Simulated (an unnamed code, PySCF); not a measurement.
Gas-phase reaction (SMILES): C1CN1 → [CH]1CN1 + H atom; the C-H bond at the site shown breaks (other sites are not compared here).

Structures are relaxed separately at B3LYP-D3(BJ)/def2-TZVP in the unnamed code. Valence correlation only, unless marked. Open shells are spin-unrestricted. Spin-orbit coupling is left out. Non-relativistic. Basis-set limits of correlation are two-point, X^-3; Hartree-Fock from the larger set. The bracket is a focal-point correction in the basis named. Thermal terms are rigid-rotor harmonic-oscillator values from B3LYP-D3(BJ) frequencies (PySCF) at 298.15 K and 1 atm. 1 Eh = 627.5095 kcal/mol. Atoms have translation alone. Electronic entropy comes from spin alone.

```tsv
species	E, RI-MP2/CBS(cc-pVTZ,cc-pVQZ)+[CCSD(T)-MP2]/cc-pVTZ (unnamed code) (Eh)	E, r2SCAN-D4/def2-TZVPD (unnamed code + dftd4) (Eh)	H - E (Eh)	G - E (Eh)
C1CN1	-133.75994	-133.89281	0.07426	0.04591
[CH]1CN1	-133.07995	-133.22355	0.06026	0.03139
H atom	-0.49995	-0.49993	0.00236	-0.01065
```

Work out ΔE and ΔH, ΔG, ΔS and the equilibrium constant at 298.15 K at the first level, then ΔH at the second.


1. ΔE = [(-133.07995) + (-0.49995)] - [(-133.75994)] = 0.18004 Eh = 113.0 kcal/mol at RI-MP2/CBS(cc-pVTZ,cc-pVQZ)+[CCSD(T)-MP2]/cc-pVTZ.
2. The terms H - E add up to -0.01164 Eh, so ΔH = (0.18004 + (-0.01164))×627.5095 = 105.7 kcal/mol.
3. The terms G - E add up to -0.02517 Eh, so ΔG = 97.2 kcal/mol, and ΔS = (-0.01164 - (-0.02517))×627509.5/298.15 = 28.5 cal/(mol K).
4. log10 K = -ΔG/(RT ln 10) = -71.3, with RT ln 10 = 1.3642 kcal/mol.
5. With ΔH and ΔS taken as constant, ΔG changes sign near ΔH/ΔS = 3710 K, a rough figure that leaves out heat capacities.
6. At r2SCAN-D4/def2-TZVPD the same steps give ΔE = 106.3 and ΔH = 99.0 kcal/mol, a shift of -6.7 from the first level.
7. These values are not checked against measurement here, since the tables used lack a sound gas-phase enthalpy of formation for at least one species.
